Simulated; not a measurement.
**Energy profile**

The step: C₃H₉In ([CH3][In]([CH3])[CH3]) + H₂ → C₂H₇In ([CH3][InH][CH3]) + CH₄; bonds formed: In1–H6, C2–H5; bonds broken: In1–C2, H5–H6 (atoms numbered as in the saddle structure below).

In1  (-0.422, 0.129, -0.322)
C2  (1.517, -0.200, 1.124)
C3  (0.264, -0.393, -2.276)
C4  (-2.106, 0.044, 0.989)
H5  (0.957, 1.085, 0.552)
H6  (0.457, 1.874, 0.087)
H7  (2.519, -0.049, 0.715)
H8  (1.340, -1.281, 1.147)
H9  (1.485, 0.150, 2.158)
H10  (0.379, -1.474, -2.356)
H11  (-0.437, -0.058, -3.039)
H12  (1.231, 0.081, -2.447)
H13  (-2.965, 0.550, 0.550)
H14  (-1.845, 0.534, 1.927)
H15  (-2.375, -0.993, 1.191)
(Å)

Electronic energies by CCSD(T) at an estimated basis limit (MP2 extrapolated from triple and quadruple zeta, plus CCSD(T) − MP2 in triple zeta), on PBE0-D4/def2-TZVP structures; C₃H₁₁In, closed shell; no counterpoise correction. Program: an electronic-structure code. Basis: def2-TZVPP and def2-QZVPP. Cores are frozen in the correlated methods. Filled d shells of the heavier atoms are correlated. Core potentials replace the inner electrons of the atoms past krypton. The def2 sets are not built for correlating such inner shells, so the correlated values are less sure here. Extrapolation: Hartree–Fock as exp(−7.88 √X), correlation as X^−2.97.

(1) Give the profile in eV, counted from the separated reactants. (Judge from chemistry; the value comes from the calculation.)

T1 diagnostic: at most 0.013.

Results:

(1) The calculation gives:
```csv
point,eV
"separated: C₃H₉In (linked as [CH3][In]([CH3])[CH3]; In1, C2, C3, C4, H7, H8, H9, H10, H11, H12, H13, H14, H15; singlet) + H₂ (H5, H6; singlet)",0.000
start structure,-0.084
saddle,1.418
end structure,-0.580
"separated: C₂H₇In (linked as [CH3][InH][CH3]; In1, C3, C4, H6, H10, H11, H12, H13, H14, H15; singlet) + CH₄ (C2, H5, H7, H8, H9; singlet)",-0.426
```

For scale, one of the runs: CCSD(T)/def2-TZVPP, 297 basis functions, launched by `dft run in.yaml --threads 8 --pin off --events-out ev --progress --plain --max-ram 19148MiB`. The run took 3.9 min on 8 CPU threads of an Arm Neoverse V2 (shared host), with 11 GiB of host memory at its peak.
